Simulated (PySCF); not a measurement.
# TDDFT excited states: C4N4S4Si

Species: Si(NCS)4, C₄N₄S₄Si.
Geometry (PBE0-D3(BJ)/def2-SVP, Å), atoms numbered from 1 in this order:
```xyz
13
C4N4S4Si angstrom
Si    -0.0089   -0.0036    0.0022
N     -0.0276   -0.0070    1.6985
C     -0.0163   -0.0100    2.8971
S     -0.0029   -0.0136    4.4629
N      1.5970   -0.0017   -0.5449
C      2.7299   -0.0080   -0.9365
S      4.2100   -0.0151   -1.4473
N     -0.8018    1.3823   -0.5703
C     -1.3514    2.3710   -0.9666
S     -2.0689    3.6618   -1.4872
N     -0.8006   -1.3879   -0.5760
C     -1.3533   -2.3693   -0.9860
S     -2.0744   -3.6510   -1.5236
```

Method used: TDDFT wB97X-D/def2-SVPD, vertical, gas phase, core orbitals frozen in the response in PySCF.

```
state  E (eV)  E (kJ/mol)  λ (nm)       f  |μ| (D)                                main configurations (H = HOMO, L = LUMO)
   S1    4.79         462   259.1  0.0000     0.00                                              H-2/H-1/H→L/L+1/L+2 (≥40%)
   S2    4.94         476   251.2  0.0000     0.00                                              H-2/H-1/H→L/L+1/L+2 (≥29%)
   S3    4.94         476   251.2  0.0000     0.00                                              H-2/H-1/H→L/L+1/L+2 (≥20%)
   S4    4.94         476   251.2  0.0000     0.00                                              H-2/H-1/H→L/L+1/L+2 (≥13%)
   S5    5.05         487   245.4  0.0000     0.01   H-3→L/L+1/L+2 (≥17%), H-2/H-1/H→L/L+1/L+2 (≥10%), H-2/H-1/H→L+3 (≥9%)
   S6    5.05         488   245.4  0.0000     0.01  H-4→L/L+1/L+2 (≥14%), H-2/H-1/H→L/L+1/L+2 (≥10%), H-2/H-1/H→L+4 (≥10%)
   S7    5.05         488   245.3  0.0000     0.00    H-2/H-1/H→L/L+1/L+2 (≥14%), H-2/H-1/H→L+4 (≥9%), H-2/H-1/H→L+3 (≥9%)
   S8    5.12         494   242.2  0.0000     0.01                                              H-2/H-1/H→L/L+1/L+2 (≥22%)
   S9    5.12         494   242.2  0.0000     0.01                         H-2/H-1/H→L/L+1/L+2 (≥29%), H-7→L/L+1/L+2 (≥8%)
```

Triplets, Tamm–Dancoff:

```json
{"state": "T1", "E (eV)": "4.39", "λ (nm)": "282.5", "main configurations (H = HOMO, L = LUMO)": "H-2/H-1/H→L/L+1/L+2 (≥21%)"}
{"state": "T2", "E (eV)": "4.39", "λ (nm)": "282.4", "main configurations (H = HOMO, L = LUMO)": "H-2/H-1/H→L/L+1/L+2 (≥20%)"}
{"state": "T3", "E (eV)": "4.39", "λ (nm)": "282.4", "main configurations (H = HOMO, L = LUMO)": "H-2/H-1/H→L/L+1/L+2 (≥24%)"}
```

The lowest singlet comes at 259 nm (462 kJ/mol) in the ultraviolet; it is dark (f under 0.0005); its leading configuration is HOMO-2/HOMO-1/HOMO→LUMO/LUMO+1/LUMO+2 (≥40%). The largest oscillator strength of a single state is 0.0000. S2/S3/S4, S5/S6/S7 and S8/S9 lie within about 0.01 eV of each other in each set; the point group Td has degenerate representations, and within a degenerate level the listed configurations can mix freely. Löwdin shares by element: HOMO (one of a set within 0.03 eV) sulfur 54% or more, nitrogen 9% or more (atoms not listed hold the other 37%); LUMO (one of a set within 0.03 eV) carbon 20% or more, sulfur 10% or more, silicon 10% (atoms not listed hold the other 59%). Orbital energies (eV): HOMO-3 -10.26, HOMO-2 -9.71, HOMO-1 -9.70, HOMO -9.70, LUMO -0.21, LUMO+1 -0.21, LUMO+2 -0.21. The listed states span 0.33 eV, and the widest gap between neighbours is 0.15 eV (S1 to S2). Orbitals of the list HOMO-3 to LUMO+2 that lie within 0.01 eV of each other are written together with a slash and their weights summed (≥ marks a lower bound); for degenerate orbitals outside that list single weights are arbitrary. The window holds the lowest 10 singlets. The highest level found (5.26 eV, f 0.0037 so far) is left out, since the window may have cut off a degenerate partner.

On 2 threads of an AMD EPYC 9R45 (shared host), this took 52 s wall, 2.0 min CPU (with the writing of density and orbital grids) and 1.8 GiB of memory at its peak.
